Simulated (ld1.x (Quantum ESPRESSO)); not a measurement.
# actinium: PAW pseudisation with LDA (PZ), fully relativistic reference atom.

ld1.x (Quantum ESPRESSO) 7.5 input, shortened:

```
&input
   title='Ac', zed=89., rel=2, dft='PZ', iswitch=3,
   config='[Rn] 5f-2 6d1 7s2 7p0', rel_dist='average'
 /
 &inputp
   pseudotype=3, lpaw=.true., tm=.true., lloc=-1, rcloc=2.70,
   nlcc=.true., new_core_ps=.true.,
   which_augfun='BESSEL', rmatch_augfun=2.85
 /
7
6S  1  0   2.00   0.00  2.70  2.90  0.0
7S  2  0   2.00   0.00  2.70  2.90  0.0
6P  2  1   6.00   0.00  2.55  2.75  0.0
7P  3  1   0.00   0.00  2.55  2.75  0.0
6D  3  2   1.00   0.00  3.20  3.60  0.0
6D  3  2   0.00   2.45  3.20  3.60  0.0
5F  4  3  -2.00  -0.05  2.80  3.40  0.0
 &test
   configts(1)='6s2 6p6 6d1 7s2 7p0'
 /
```

Open shells are filled in proportion to 2j + 1 (rel_dist='average').

All-electron outer shells of the reference configuration (LDA (PZ), scalar-relativistic, ld1.x):

| shell | level (eV) | outermost node (bohr) | outermost maximum (bohr) |
| --- | --- | --- | --- |
| 5d | -80.17 | 0.45 | 0.86 |
| 6s | -40.82 | 0.83 | 1.45 |
| 6p | -20.25 | 0.95 | 1.75 |
| 7s | -4.09 | 1.90 | 3.71 |
| 6d | -2.38 | 1.17 | 2.65 |
| 7p | -1.25 | 2.40 | 5.20 |

What the tests gave:

| Property | Result |
| --- | --- |
| Largest excitation error | +23 meV (all-electron minus pseudo) for 6s2 6p6 6d1 7s0 7p0, out of 7 test configurations |

The ghost test of this file was not conclusive.

Generation and tests took about 3.1 s on one core of a shared server CPU.
